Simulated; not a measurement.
Program: an electronic-structure code. Geometries: PBE0-D4/def2-TZVP. ΔE: electronic, gas phase. CBS: MP2 limit from def2 TZ/QZ plus the TZ coupled-cluster correction, frozen cores. This one scheme is used for every species. Elements past krypton have def2 core potentials. For In outer-core shells are correlated without core-valence functions, which leaves a few kJ/mol of doubt a bond. One conformer a species, not always the lowest.

Reaction (β-hydride elimination): `C[CH2][InH][CH](C)C` → `C[CH](C)[InH2]` + `C=C`

`C[CH2][InH][CH](C)C`:

Z-matrix (Å, degrees):
```
C
C 1 1.523
H 1 1.096 2 111.8
H 1 1.093 2 111.9 3 -120.0
H 1 1.093 2 112.0 3 120.2
In 2 2.173 1 117.0 3 179.8
H 2 1.096 1 110.7 3 -58.6
H 2 1.095 1 110.9 3 57.8
C 6 2.188 2 124.6 1 5.3
H 6 1.745 2 118.2 1 -174.9
C 9 1.522 6 113.9 2 13.1
C 9 1.524 6 111.0 2 139.8
H 9 1.098 6 103.7 2 -104.5
H 11 1.092 9 112.5 6 -57.6
H 11 1.095 9 111.8 6 63.0
H 11 1.098 9 111.0 6 -178.0
H 12 1.098 9 111.1 6 175.0
H 12 1.095 9 111.7 6 -66.2
H 12 1.093 9 112.4 6 54.5
```

`C[CH](C)[InH2]`:

```xyz
13

C    -1.372    0.500   -0.278
C     0.147    0.404   -0.213
C     0.664   -0.707   -1.118
In    0.814    0.078    1.838
H    -1.711    0.643   -1.312
H    -1.851   -0.413    0.089
H    -1.766    1.336    0.307
H     0.578    1.355   -0.541
H     0.299   -1.690   -0.802
H     1.756   -0.755   -1.146
H     0.322   -0.561   -2.151
H     1.922    1.127    2.657
H     0.199   -1.317    2.670
```

`C=C`:

```xyz
6

C    -0.501   -0.304   -0.307
C     0.501    0.304    0.307
H    -1.530    0.007   -0.163
H    -0.334   -1.138   -0.980
H     1.530   -0.007    0.163
H     0.334    1.138    0.980
```

| level | ΔE (eV) |
| --- | --- |
| CCSD(T)/def2-SVP | 1.16 |
| SCS-MP2/def2-QZVPP | 1.23 |

Question: What does CCSD(T)/CBS give? (An estimate is asked.)

Answer: Computed: +1.24 eV. The listed levels differ from it by -0.08, -0.01 eV.

Largest T1 diagnostic among the species: 0.012.

In def2-TZVPP, CCSD(T) changes the Hartree–Fock value by +0.42 eV (the triples alone add +0.03 eV) and MP2 changes it by +0.58 eV. At CCSD(T), def2-SVP lies −0.08 eV from the extrapolated value and def2-TZVPP −0.04 eV.

CCSD(T)/CBS has its own doubt, a few kJ/mol and more with outer-core shells, so smaller differences from it don't rank the levels.

Wall times of runs on species here (6 to 19 atoms): CCSD(T)/def2-SVP single point (3 runs), 0.35 to 16 s each on 2 threads, plus one NVIDIA H100 GPU for one of the runs; CCSD(T)/def2-QZVPP single point, 7 s on one NVIDIA H100 GPU, with 2 threads; CCSD(T)/def2-TZVPP single point (3 runs), 2.7 to 34 s each on 2 threads, plus one NVIDIA H100 GPU for 2 of the runs; PBE0-D4/def2-TZVP vibrational analysis (2 runs), 12 s to 10 min each on 2 threads. The processor was AMD EPYC 7R13 (where recorded). Some hosts and some GPUs were shared with other jobs. The program was a development build.
